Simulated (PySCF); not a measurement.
Isomers of C2H14Si4, mass 150.017 u with the commonest isotopes. Computed with CAM-B3LYP/def2-SVPD in PySCF (dipole) on a GFN2-xTB geometry, gas phase. One conformer each, none proved a minimum here; rigid rotors.

Question: Order these by radius of gyration √(Σ m r²/M), largest first.
A. `[CH3:1][CH2:2][SiH2:3][SiH:4]([SiH3:5])[SiH3:6]` with C1–C2–Si3–Si4 71°, C2–Si3–Si4–Si5 -162°
B. `[CH3:1][CH2:2][SiH2:3][SiH2:4][SiH2:5][SiH3:6]` with C1–C2–Si3–Si4 61°, C2–Si3–Si4–Si5 -139°, Si3–Si4–Si5–Si6 101°
C. `[CH3:1][Si@@H:2]([SiH3:3])[Si@@H:4]([CH3:5])[SiH3:6]` with C1–Si2–Si4–C5 -165°
D. `CC[Si]([SiH3])([SiH3])[SiH3]`
E. `[CH3:1][CH2:2][Si@H:3]([SiH3:4])[SiH2:5][SiH3:6]` with C1–C2–Si3–Si4 180°, C2–Si3–Si5–Si6 45°
F. `[SiH3:1][CH2:2][SiH2:3][CH:4]([SiH3:5])[SiH3:6]` with Si1–C2–Si3–C4 180°, C2–Si3–C4–Si5 -171°

Answer: B (2.655 Å), F (2.575 Å), A (2.390 Å), E (2.357 Å), C (2.332 Å), D (2.226 Å).

Question: Order these by out-of-plane moment Σ m c² = (Ia + Ib − Ic)/2, largest first.
A. `[CH3:1][Si@@H:2]([SiH3:3])[Si@@H:4]([CH3:5])[SiH3:6]` with C1–Si2–Si4–C5 -165°
B. `[SiH3:1][CH2:2][SiH2:3][CH:4]([SiH3:5])[SiH3:6]` with Si1–C2–Si3–C4 180°, C2–Si3–C4–Si5 -171°
C. `[CH3:1][CH2:2][Si@H:3]([SiH3:4])[SiH2:5][SiH3:6]` with C1–C2–Si3–Si4 180°, C2–Si3–Si5–Si6 45°
D. `[CH3:1][CH2:2][SiH2:3][SiH2:4][SiH2:5][SiH3:6]` with C1–C2–Si3–Si4 61°, C2–Si3–Si4–Si5 -139°, Si3–Si4–Si5–Si6 101°
E. `[CH3:1][CH2:2][SiH2:3][SiH:4]([SiH3:5])[SiH3:6]` with C1–C2–Si3–Si4 71°, C2–Si3–Si4–Si5 -162°
F. `CC[Si]([SiH3])([SiH3])[SiH3]`

Answer: F (182.56 u·Å²), A (106.51 u·Å²), C (90.34 u·Å²), D (51.08 u·Å²), E (38.39 u·Å²), B (22.93 u·Å²).

Question: Order these by rotational constant B, largest first.
A. `CC[Si]([SiH3])([SiH3])[SiH3]`
B. `[CH3:1][CH2:2][SiH2:3][SiH2:4][SiH2:5][SiH3:6]` with C1–C2–Si3–Si4 61°, C2–Si3–Si4–Si5 -139°, Si3–Si4–Si5–Si6 101°
C. `[SiH3:1][CH2:2][SiH2:3][CH:4]([SiH3:5])[SiH3:6]` with Si1–C2–Si3–C4 180°, C2–Si3–C4–Si5 -171°
D. `[CH3:1][CH2:2][SiH2:3][SiH:4]([SiH3:5])[SiH3:6]` with C1–C2–Si3–Si4 71°, C2–Si3–Si4–Si5 -162°
E. `[CH3:1][CH2:2][Si@H:3]([SiH3:4])[SiH2:5][SiH3:6]` with C1–C2–Si3–Si4 180°, C2–Si3–Si5–Si6 45°
F. `[CH3:1][Si@@H:2]([SiH3:3])[Si@@H:4]([CH3:5])[SiH3:6]` with C1–Si2–Si4–C5 -165°

Answer: A (1034 MHz), E (878.7 MHz), D (854.9 MHz), F (819.0 MHz), C (617.5 MHz), B (571.8 MHz).

```tsv
SMILES	point group	Ia (u·Å²)	Ib (u·Å²)	Ic (u·Å²)	κ	μa (D)	μb (D)	μc (D)
CC[SiH2][SiH]([SiH3])[SiH3]	C1	304.42	591.13	818.77	-0.54	0.84	0.14	0.25
[SiH3]C[SiH2]C([SiH3])[SiH3]	C1	199.19	818.37	971.71	-0.90	0.03	0.43	0.89
CC[Si]([SiH3])([SiH3])[SiH3]	Cs	437.06	488.74	560.68	0.04	0.52	0.00	0.91
C[Si@@H]([SiH3])[Si@@H](C)[SiH3]	near C2	305.52	617.04	709.54	-0.77	0.01	0.01	0.38
CC[Si@H]([SiH3])[SiH2][SiH3]	C1	348.52	575.13	742.96	-0.48	0.00	0.81	0.16
CC[SiH2][SiH2][SiH2][SiH3]	C1	224.31	883.89	1006.04	-0.92	0.71	0.27	0.20
```

Timing: 6 timed runs behind this (TDDFT CAM-B3LYP/def2-SVPD; inputs of 20 atoms) took 84 s to 2.4 min of wall time each (median 1.8 min), on one thread of Arm Neoverse N1 or Arm Neoverse V1. The hosts were shared with other jobs, which can slow a run.
